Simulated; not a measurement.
Geometry optimisation, RKS BLYP-D4/6-31G*.

Input file:

```yaml
crystal:
  periodic: [false, false, false]
  atoms:
    - { symbol: Al, position_ang: [0.033482, 0.197874, 0.144837] }
    - { symbol: C, position_ang: [-0.008733, 0.138963, 2.114798] }
    - { symbol: H, position_ang: [-0.971946, -0.204801, 2.53488] }
    - { symbol: H, position_ang: [0.812616, -0.474853, 2.532232] }
    - { symbol: H, position_ang: [0.145802, 1.153318, 2.529109] }
    - { symbol: H, position_ang: [1.37291, 0.193363, -0.71742] }
    - { symbol: F, position_ang: [-1.394865, 0.525247, -0.66689] }
    - { symbol: F, position_ang: [-0.26158, -2.556749, 0.920579] }
    - { symbol: H, position_ang: [-0.270586, -2.132063, 1.758074] }
basis:
  gaussian: { orbitals: "6-31G*" }
hamiltonian:
  xc: blyp
  dispersion: d4
relax:
  f_tol: 0.03
  max_steps: 50
```

Run as:

```bash
$ dft run input.yaml --threads 1 --pin off --max-ram 2048MiB --backend cpu --events-out ev --progress --plain --runs-dir out
```

Q: Where does it end, and by what steps?

A: The forces met the threshold. The force dipped under the threshold on the way, but the program's further checks kept it going. After 11 steps the energy has fallen by 0.346 eV; F8 moved furthest, 0.60 Å. Joined: Al1–F8 (2.88 → 2.08 Å).

| step | energy less start (eV) | largest force component (eV/Å) | accepted |
| --- | --- | --- | --- |
| 0 | 0.0000 | 0.663 | yes |
| 1 | -0.0961 | 1.017 | yes |
| 2 | -0.2357 | 0.994 | yes |
| 3 | -0.3195 | 0.505 | yes |
| 4 | -0.3347 | 0.450 | yes |
| 5 | -0.3431 | 0.067 | yes |
| 6 | -0.3440 | 0.040 | yes |
| 7 | -0.3451 | 0.077 | yes |
| 8 | -0.3455 | 0.020 | yes |
| 9 | -0.3460 | 0.015 | yes |
| 10 | -0.3462 | 0.045 | yes |
| 11 | -0.3463 | 0.020 | yes |

```xyz
9
Properties=species:S:1:pos:R:3
Al 0.051 -0.088 0.239
C 0.031 0.144 2.217
H -0.816 -0.324 2.761
H 0.967 -0.199 2.696
H -0.056 1.222 2.450
H 1.401 -0.078 -0.609
F -1.360 0.315 -0.582
F -0.298 -2.120 0.517
H -0.463 -2.032 1.461
```

Whether the end is a true minimum wasn't checked by a vibrational analysis.

The run took 25 s on 1 thread of Arm Neoverse V2, on a shared host, peak memory 0.14 GiB.
